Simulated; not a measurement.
Reactions of `O[SiH]([SiH3])S`.

Gas-phase electronic energies from the program, PBE0-D4/def2-TZVP geometries. CCSD(T)/CBS is the MP2 limit (def2-TZVPP, def2-QZVPP) plus CCSD(T) − MP2 in def2-TZVPP, frozen cores. This one scheme is used for every species. Double bonds are as drawn, so ΔE can hold a change between cis and trans. Functionals use def2-TZVPP. For Ge outer-core shells are correlated without core-valence functions, which leaves a few kJ/mol of doubt a bond. Scalar relativity is left out up to krypton. Each species was taken in one conformer, which may not be the lowest.

```json
{"reaction": "`O[SiH]([SiH3])S` + `C/N=C(\\C)N` → `N[SiH]([SiH3])S` + `C/N=C(\\C)O`", "B2PLYP (eV)": "0.42", "HF/CBS(def2) (eV)": "0.41", "MP2/CBS(def2) (eV)": "0.44", "PBE-D4 (eV)": "0.37"}
{"reaction": "`O[SiH]([SiH3])S` + H–F → `O[SiH](F)[SiH3]` + H₂S", "B2PLYP (eV)": "-0.93", "HF/CBS(def2) (eV)": "-1.14", "MP2/CBS(def2) (eV)": "-0.76", "PBE-D4 (eV)": "-0.71"}
{"reaction": "`O[SiH]([SiH3])S` + `B[Si](C)(C)F` → `C[SiH](O)S` + `B[Si](C)(F)[SiH3]`", "B2PLYP (eV)": "-0.10", "HF/CBS(def2) (eV)": "-0.06", "MP2/CBS(def2) (eV)": "-0.09", "PBE-D4 (eV)": "-0.15"}
{"reaction": "`O[SiH]([SiH3])S` + `CB(O)S` → `CB(S)O[SiH3]` + `O[SiH2]S`", "B2PLYP (eV)": "-1.00", "HF/CBS(def2) (eV)": "-1.24", "MP2/CBS(def2) (eV)": "-1.02", "PBE-D4 (eV)": "-0.68"}
{"reaction": "`O[SiH]([SiH3])S` + `COB(O)S` → `COB(S)O[SiH3]` + `O[SiH2]S`", "B2PLYP (eV)": "-1.01", "HF/CBS(def2) (eV)": "-1.26", "MP2/CBS(def2) (eV)": "-1.03", "PBE-D4 (eV)": "-0.69"}
{"reaction": "`O[SiH]([SiH3])S` + `CCBB[SiH3]` → `O[SiH](S)[SiH2][SiH3]` + `BBCC`", "B2PLYP (eV)": "-0.11", "HF/CBS(def2) (eV)": "-0.11", "MP2/CBS(def2) (eV)": "-0.16", "PBE-D4 (eV)": "-0.14"}
{"reaction": "`O[SiH]([SiH3])S` + H₂ → `O[SiH2]S` + SiH₄", "B2PLYP (eV)": "-0.37", "HF/CBS(def2) (eV)": "-0.63", "MP2/CBS(def2) (eV)": "-0.27", "PBE-D4 (eV)": "-0.12"}
{"reaction": "`O[SiH]([SiH3])S` + `C=[C]([GeH3])C=O` → `C=[C]([SiH3])[GeH3]` + `O=C[SiH](O)S`", "B2PLYP (eV)": "0.20", "HF/CBS(def2) (eV)": "0.19", "MP2/CBS(def2) (eV)": "0.13", "PBE-D4 (eV)": "0.31"}
{"reaction": "`O[SiH]([SiH3])S` + NH₃ → `N[SiH](O)S` + SiH₄", "B2PLYP (eV)": "-0.80", "HF/CBS(def2) (eV)": "-0.97", "MP2/CBS(def2) (eV)": "-0.81", "PBE-D4 (eV)": "-0.56"}
{"reaction": "`O[SiH]([SiH3])S` + CH₃OH → `CO[SiH](O)S` + SiH₄", "B2PLYP (eV)": "-1.29", "HF/CBS(def2) (eV)": "-1.47", "MP2/CBS(def2) (eV)": "-1.30", "PBE-D4 (eV)": "-1.00"}
```

Give the CCSD(T)/CBS values in the same order. (Estimate.)

Computed: 0.41, -0.82, -0.09, -0.95, -0.96, -0.14, -0.28, 0.16, -0.75, -1.24 eV.

Largest T1 diagnostic: 0.014, for `O=C[SiH](O)S`.

Wall-clock times of runs on species here (2 to 15 atoms): PBE-D4/def2-TZVPP single point (27 runs), 0.1 to 4.1 s each on 2 to 4 threads, plus one NVIDIA H100 GPU for one of the runs; CCSD(T)/def2-QZVPP single point (7 runs), 0.15 to 87 s each on 2 threads, plus one NVIDIA H100 GPU for one of the runs; PBE0-D4/def2-TZVP relaxation (27 runs), 0.15 s to 7.6 min each on 2 to 4 threads, plus one NVIDIA H100 GPU for 2 of the runs; PBE0-D4/def2-TZVP vibrational analysis (17 runs), 0.15 s to 5 min each on 2 to 4 threads. They ran on various AMD EPYC, Arm Neoverse and Intel Xeon processors (where recorded). Some hosts and some GPUs were shared with other jobs. The program was a development build.
